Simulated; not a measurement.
Values are calculated unless marked as measured or tabulated.
Neutral polonium, configuration [Hg] 6p4. Level of theory: scalar-relativistic Kohn-Sham, LDA (Slater exchange, Perdew-Wang correlation), spin-polarised, spherical densities, finite nucleus; open shells are filled with parallel spins first (spin-orbit coupling, left out, can overturn this in heavy ions); Fermi nuclear charge, rms radius 5.5628 fm (a radial shooting solver on a logarithmic mesh with Libxc functionals). Some entries of the table are withheld. Estimate them.

| orbital | occ. | eigenvalue (Ry) | <r> (bohr) | <1/r> (bohr^-1) |
|---|---|---|---|---|
| 1s up | 1 | -6845.551 | 0.01555 | 105.1 |
| 1s down | 1 | -6845.549 | 0.01555 | 105.1 |
| 2s up | 1 | -1235.728 | 0.06543 | 24.71 |
| 2s down | 1 | -1235.727 | 0.06543 | 24.71 |
| 2p up | 3 | -1055.005 | 0.05969 | 21.53 |
| 2p down | 3 | -1055.003 | 0.05969 | 21.53 |
| 3s up | 1 | -299.8928 | 0.1689 | 9.153 |
| 3s down | 1 | -299.8914 | 0.1689 | 9.153 |
| 3p up | 3 | -248.4169 | 0.1712 | 8.237 |
| 3p down | 3 | -248.4154 | 0.1712 | 8.237 |
| 3d up | 5 | -197.2962 | 0.1552 | 7.717 |
| 3d down | 5 | -197.2948 | 0.1552 | 7.717 |
| 4s up | 1 | -69.67809 | 0.3704 | 3.957 |
| 4s down | 1 | -69.67584 | 0.3704 | 3.957 |
| 4p up | 3 | -52.80246 | 0.3957 | 3.545 |
| 4p down | 3 | -52.80002 | 0.3957 | 3.545 |
| 4d up | 5 | -33.71606 | 0.4145 | 3.192 |
| 4d down | 5 | -33.71336 | 0.4145 | 3.192 |
| 4f up | 7 | -12.74823 | 0.4291 | 2.814 |
| 4f down | 7 | -12.74527 | 0.4290 | 2.814 |
| 5s up | 1 | -12.63691 | 0.8088 | 1.697 |
| 5s down | 1 | -12.63072 | 0.8087 | 1.697 |
| 5p up | 3 | -7.81010 | 0.9206 | 1.457 |
| 5p down | 3 | -7.80293 | 0.9201 | 1.457 |
| 5d up | 5 | (1) | 1.178 | 1.116 |
| 5d down | 5 | (2) | 1.173 | 1.120 |
| 6s up | 1 | -1.28862 | 2.054 | 0.6264 |
| 6s down | 1 | -1.22361 | 2.045 | 0.6310 |
| 6p up | 3 | -0.45633 | 2.793 | 0.4549 |
| 6p down | 1 | -0.38597 | 2.843 | 0.4498 |

Answer. 
(1) 5d up eigenvalue (Ry): -2.45378
(2) 5d down eigenvalue (Ry): -2.43687

Run time: the run behind this took 0.37 s (wall time) on one thread (processor not recorded).
